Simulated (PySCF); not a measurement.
**C29H34: Orbital levels and atomic charges**

System: C29H34 (nanocrystal C).

Cartesian coordinates (Å):
```
  1 C    -2.997    0.673   -0.537
  2 C    -1.742   -1.484   -0.580
  3 C    -1.696   -1.516   -2.117
  4 C    -1.740    1.369    1.524
  5 C    -1.742    1.374   -0.022
  6 C    -2.964    0.646    2.085
  7 C    -2.985   -0.778    1.526
  8 C    -2.984   -0.766   -0.026
  9 C    -1.745   -1.484    2.070
 10 C     0.806    1.368   -2.646
 11 C     2.028    0.658   -0.541
 12 C     2.041    0.663   -2.093
 13 C     2.027   -0.756   -2.658
 14 C    -0.480    0.665   -0.552
 15 C    -0.442    0.673   -2.101
 16 C    -0.467   -0.766   -2.620
 17 C     0.775   -1.486   -0.575
 18 C     0.793   -1.474   -2.119
 19 C     3.270    1.381    1.531
 20 C     3.269    1.379   -0.004
 21 C     0.770    1.361    1.531
 22 C     0.773    1.364   -0.006
 23 C     2.026    0.662    2.045
 24 C     2.001   -0.781    1.542
 25 C     2.005   -0.780   -0.001
 26 C    -0.487    0.653    2.024
 27 C    -0.491   -0.796    1.522
 28 C    -0.485   -0.788   -0.036
 29 C     0.758   -1.476    2.088
 30 H    -3.028    0.686   -1.625
 31 H    -3.894    1.195   -0.204
 32 H    -1.756   -2.519   -0.228
 33 H    -2.601   -1.085   -2.548
 34 H    -1.643   -2.549   -2.469
 35 H    -1.729    2.399    1.899
 36 H    -1.733    2.407   -0.388
 37 H    -3.883    1.181    1.848
 38 H    -2.893    0.606    3.175
 39 H    -3.881   -1.294    1.889
 40 H    -3.877   -1.285   -0.393
 41 H    -1.740   -1.416    3.161
 42 H    -1.750   -2.547    1.821
 43 H     0.806    1.300   -3.737
 44 H     0.806    2.429   -2.393
 45 H     2.941    1.181   -2.444
 46 H     1.976   -0.713   -3.749
 47 H     2.939   -1.297   -2.402
 48 H    -1.312    1.210   -2.491
 49 H    -0.470   -0.758   -3.716
 50 H     0.771   -2.529   -0.243
 51 H     0.790   -2.504   -2.493
 52 H     4.161    0.880    1.915
 53 H     3.279    2.404    1.913
 54 H     4.162    0.879   -0.387
 55 H     3.278    2.401   -0.389
 56 H     0.759    2.391    1.906
 57 H     0.775    2.403   -0.345
 58 H     2.029    0.669    3.141
 59 H     2.891   -1.301    1.913
 60 H     2.906   -1.300   -0.335
 61 H    -0.489    0.649    3.121
 62 H     0.746   -1.395    3.178
 63 H     0.768   -2.540    1.847
```

Method: PBE0/def2-SVP, gas phase, PySCF, fitting set def2-universal-JFIT up to Ne and JKFIT beyond, grid level 1.

**Question.** Give the orbital energies near the gap.

**Answer.** 
| orbital | eV |
| --- | --- |
| HOMO-4 | -7.74 |
| HOMO-3 | -7.51 |
| HOMO-2 | -7.03 |
| HOMO-1 | -6.55 |
| HOMO | -6.45 |
| LUMO | 1.23 |
| LUMO+1 | 1.70 |
| LUMO+2 | 1.76 |
| LUMO+3 | 1.98 |

**Question.** Give the partial charges of the non-hydrogen atoms.

**Answer.** 
```tsv
atom	Mulliken	IAO	Hirshfeld
C1	0.18	-0.25	-0.08
C2	0.01	-0.11	-0.03
C3	0.22	-0.26	-0.07
C4	-0.07	-0.12	-0.03
C5	-0.04	-0.12	-0.03
C6	0.17	-0.25	-0.07
C7	-0.16	-0.11	-0.02
C8	-0.09	-0.11	-0.02
C9	0.27	-0.25	-0.07
C10	0.22	-0.25	-0.07
C11	-0.36	0.02	0.02
C12	-0.13	-0.11	-0.02
C13	0.21	-0.25	-0.07
C14	-0.20	0.01	0.01
C15	-0.08	-0.12	-0.03
C16	-0.09	-0.10	-0.03
C17	0.11	-0.12	-0.03
C18	-0.13	-0.11	-0.03
C19	0.12	-0.26	-0.07
C20	0.13	-0.25	-0.07
C21	0.03	-0.12	-0.03
C22	0.09	-0.12	-0.03
C23	-0.09	-0.10	-0.03
C24	-0.08	-0.12	-0.03
C25	0.04	-0.12	-0.03
C26	0.06	-0.11	-0.03
C27	-0.48	0.02	0.02
C28	-0.24	0.00	0.01
C29	0.32	-0.25	-0.07
```

The PySCF run behind this (63 atoms in its input) took 1.9 min of wall time on 2 threads of Intel Xeon 6975P-C, with a peak memory of 2 GiB. The host was shared with other jobs, which can slow a run.
